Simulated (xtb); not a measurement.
Cl₄SW, charge +1, doublet, geometry from GFN2-xTB (such geometries of metal compounds can be far from the true shape) (the multiplicity is a formal guess). The run's electronic smearing spreads the hole over nearly degenerate top levels, which are left fractionally occupied.

Here is a job for xtb.
```
$ xtb mol.xyz --gfn 1 --chrg 1 --uhf 1 --json

# file mol.xyz
6

W      0.00110670    -0.00047700     0.00117363
S      1.53966532    -0.66360810     1.63277594
Cl    -1.46446458     0.63119598    -1.55302746
Cl     0.32912794     2.09336427     0.54810743
Cl     1.24014675    -0.93553112    -1.54199173
Cl    -1.55872427    -1.16238046     1.00507275
```

Problem. What Mulliken partial charges in atom order does GFN1-xTB in xtb 6.7.1 give?

Solution. W1 1.29, S2 -0.11, Cl3 -0.13, Cl4 -0.02, Cl5 -0.02, Cl6 -0.02

Problem. Give the total energy at the level GFN1-xTB.

Solution. -22.6248 Eh
